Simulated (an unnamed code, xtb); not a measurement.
PBE against PBE0 for H3O4Si (SMILES [O][Si](O)(O)O), multiplicity 2. Each level is taken at its own relaxed geometries (xtb for GFN2-xTB; the unnamed code for the rest; where no basis is named, def2-TZVP; DFT functionals carry a dispersion term only where D3 is named).

The structure compared is the lowest at PBE0 among those that both levels reach and that pass the checks made (modes over 15 cm⁻¹, clear bonding, no singlet with degenerate open orbitals and, where defined, T1 under 0.022 for singlets or 0.03 for open shells and <S²> within 0.1 of the pure value). Its geometry at PBE0:

```xyz
8

O     -1.3594     0.8860     0.9285
Si    -0.1956     0.0925     0.0570
O     -0.9574    -1.0002    -0.8683
O      0.7065     1.0007    -0.9431
O      0.7747    -0.4921     1.2300
H     -0.6316    -1.1142    -1.7626
H      1.2920     1.6539    -0.5580
H      0.3708    -1.0263     1.9166
```
Charge 0, spin multiplicity 2.

| quantity | GFN2-xTB | PBE | PBE0 | PBE − PBE0 |
|---|---|---|---|---|
| [O][Si](O)(O)O (C1) above [O][Si](O)(O)O (C1) [another conformation, H–O–Si–O torsions 32/34/47/70/81/84° against 15/48/54/62/66/106°] (kcal/mol) | 2.4 | 0.9 | 1.0 | -0.2 |
| mean O–H bond (Å) | 0.954 | 0.971 | 0.959 | +0.012 |
| mean O–Si bond (Å) | 1.622 | 1.648 | 1.633 | +0.015 |
| highest mode (cm⁻¹) | 3687 | 3767 | 3931 | -164 |
| harmonic zero-point energy (kcal/mol) | 27.54 | 27.62 | 28.87 | -1.25 |

Energy differences are electronic, without zero-point terms. The ab initio and DFT runs are unrestricted. Only some starts were tried; other isomers or loose complexes may lie lower. Modes are matched by rank, not by symmetry. 

PBE0 is itself an approximate functional, so these are differences between two approximations. Differences are taken before rounding.
Like structures have the same bonds, angles within 12° and torsions within 30°; open shells and d-metal species must also agree within 0.045 Å and 12 % in the top mode, and such a diatomic may not be both longer by over 0.015 Å and stiffer by over 3 % at one level, to screen out the grossest mismatches of electronic state.
GFN2-xTB: This xTB method has no spin polarisation; the multiplicity only sets the occupations.
Bonds are judged by distance (1.2 times the sum of covalent radii, 1.32 for bridging hydrogen, 1.5 where pieces are held stiffly; atoms across a flat four-ring of two O, N, S or halogen bridges, and doubly bridged s-block atoms, are not joined).
